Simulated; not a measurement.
## Molecular dynamics of Al16H2O

The input (input.yaml):

```yaml
accuracy: low
crystal:
  lattice:
    - [5.727565, 0.0, 0.0]
    - [0.0, 5.727565, 0.0]
    - [0.0, 0.0, 21.075]
  atoms:
    - { symbol: Al, position: [0.25, 0.25, 0.0474496] }
    - { symbol: Al, position: [0.75, 0.25, 0.0474496] }
    - { symbol: Al, position: [0.25, 0.75, 0.0474496] }
    - { symbol: Al, position: [0.75, 0.75, 0.0474496] }
    - { symbol: Al, position: [0.0, 0.0, 0.143535] }
    - { symbol: Al, position: [0.5, 0.0, 0.143535] }
    - { symbol: Al, position: [0.0, 0.5, 0.143535] }
    - { symbol: Al, position: [0.5, 0.5, 0.143535] }
    - { symbol: Al, position: [0.25, 0.25, 0.2396204] }
    - { symbol: Al, position: [0.75, 0.25, 0.2396204] }
    - { symbol: Al, position: [0.25, 0.75, 0.2396204] }
    - { symbol: Al, position: [0.75, 0.75, 0.2396204] }
    - { symbol: Al, position: [0.0, 0.0, 0.3357058] }
    - { symbol: Al, position: [0.5, 0.0, 0.3357058] }
    - { symbol: Al, position: [0.0, 0.5, 0.3357058] }
    - { symbol: Al, position: [0.5, 0.5, 0.3357058] }
    - { symbol: O, position: [0.0268161, 0.2527877, 0.5062566] }
    - { symbol: H, position: [-0.1141546, 0.3361873, 0.5157465] }
    - { symbol: H, position: [-0.0083402, 0.0928119, 0.5157465] }
basis:
  ecutwfc: 500.0
kpoints:
  mp_grid: { grid: [2, 2, 1] }
hamiltonian:
  xc: r2scan
  pseudopotentials: { kind: paw, paw: { folder: soft_1 } }
scf:
  occupations: { method: fermi_dirac, width: 0.05 }
  lower_state_search: "off"
md:
  timestep: 0.75
  n_steps: 130
  ensemble: nve
  initial_velocities: zero
  seed: 175869
  initial_site_velocities:
    - { site: 16, velocity: [0.0, 0.0, -0.040084] }
    - { site: 17, velocity: [0.0, 0.0, -0.040084] }
    - { site: 18, velocity: [0.0, 0.0, -0.040084] }
  constraints: [{ sites: [0, 1, 2, 3] }]
```

Launched with:

```bash
$ dft run input.yaml --threads 1 --pin off --max-ram 3072MiB --backend cpu --events-out ev --progress --plain --runs-dir out
```

It starts from an unrelaxed structure (largest force component 0.87 eV/Å).

Output, in part (step lines):

```
md step     0: t =     0.00 fs  T =   773.6 K  F+E_penalty+E_count = -9241.16591840 eV  E_kin = 1.499979 eV  conserved = -9239.66593974 eV  (15 SCF iters)
md step     1: t =     0.75 fs  T =   774.5 K  F+E_penalty+E_count = -9241.16769406 eV  E_kin = 1.501752 eV  conserved = -9239.66594250 eV  (8 SCF iters)
md step     2: t =     1.50 fs  T =   776.1 K  F+E_penalty+E_count = -9241.17075461 eV  E_kin = 1.504806 eV  conserved = -9239.66594852 eV  (8 SCF iters)
md step     3: t =     2.25 fs  T =   778.3 K  F+E_penalty+E_count = -9241.17501078 eV  E_kin = 1.509058 eV  conserved = -9239.66595308 eV  (8 SCF iters)
md step     4: t =     3.00 fs  T =   781.1 K  F+E_penalty+E_count = -9241.18039187 eV  E_kin = 1.514438 eV  conserved = -9239.66595373 eV  (8 SCF iters)
md step     5: t =     3.75 fs  T =   784.4 K  F+E_penalty+E_count = -9241.18688268 eV  E_kin = 1.520929 eV  conserved = -9239.66595356 eV  (3 SCF iters)
md step     6: t =     4.50 fs  T =   788.4 K  F+E_penalty+E_count = -9241.19448867 eV  E_kin = 1.528533 eV  conserved = -9239.66595574 eV  (4 SCF iters)
md step     7: t =     5.25 fs  T =   792.8 K  F+E_penalty+E_count = -9241.20317797 eV  E_kin = 1.537216 eV  conserved = -9239.66596167 eV  (3 SCF iters)
[... lines left out ...]
md step   130: t =    97.50 fs  T =   316.2 K  F+E_penalty+E_count = -9240.27900013 eV  E_kin = 0.613014 eV  conserved = -9239.66598592 eV  (6 SCF iters)
```

The steps, from the saved trajectory:

```csv
time (fs),T (K),potential energy less start (eV),conserved less start (meV/atom)
0.0,774,0.000,0.00
3.0,781,-0.014,0.00
6.0,798,-0.047,0.00
9.0,822,-0.094,0.00
12.0,851,-0.150,0.00
15.0,882,-0.210,-0.01
18.0,909,-0.262,-0.01
21.0,928,-0.300,-0.01
24.0,936,-0.315,-0.01
27.0,927,-0.298,-0.01
30.0,901,-0.247,-0.01
33.0,857,-0.163,-0.01
36.0,801,-0.052,-0.01
39.0,737,0.071,-0.01
42.0,676,0.188,0.00
45.0,627,0.284,0.00
48.0,597,0.342,0.00
51.0,595,0.346,0.00
54.0,624,0.289,0.00
57.0,671,0.198,-0.02
60.0,711,0.122,-0.04
63.0,719,0.106,-0.04
66.0,680,0.180,-0.03
69.0,605,0.326,-0.02
72.0,522,0.488,-0.01
75.0,460,0.608,0.00
78.0,445,0.637,0.00
81.0,473,0.583,-0.01
84.0,515,0.500,-0.03
87.0,532,0.468,-0.04
90.0,500,0.529,-0.03
93.0,433,0.660,-0.02
96.0,352,0.816,-0.01
```

The run went to its last step. The conserved energy stayed within 0.043 meV per atom of its start (net change -0.0024 meV per atom), so the integration is sound. A run of 0.098 ps of so small a system gives no equilibrium averages. Limits of this set-up: coarse k mesh, thin slab, slab without dipole correction, no dispersion correction for a molecule that may bind weakly, low accuracy level.

Mean squared displacements from the first frame to the last: Al 0.02 Å², O 7.11 Å², H 5.96 Å².

Last frame:

```xyz
19
Lattice="5.7276 0.0000 0.0000 0.0000 5.7276 0.0000 0.0000 0.0000 21.0750" Properties=species:S:1:pos:R:3
Al 1.432 1.432 1.000
Al 4.296 1.432 1.000
Al 1.432 4.296 1.000
Al 4.296 4.296 1.000
Al -0.005 0.046 3.071
Al 2.866 0.050 3.020
Al 0.011 2.815 3.067
Al 2.851 2.811 3.019
Al 1.434 1.450 5.108
Al 4.297 1.428 5.099
Al 1.496 4.269 4.984
Al 4.231 4.296 4.987
Al 0.029 -0.137 6.703
Al 2.873 0.028 7.041
Al -0.002 3.090 6.727
Al 2.883 2.828 7.056
O -0.011 1.363 8.008
H -0.702 1.446 8.707
H 0.818 0.744 8.375
```

The run took 20 min on 1 thread of AMD EPYC 9R45 96-Core Processor (Zen 5), with other jobs on the host, peak memory 1.6 GiB.
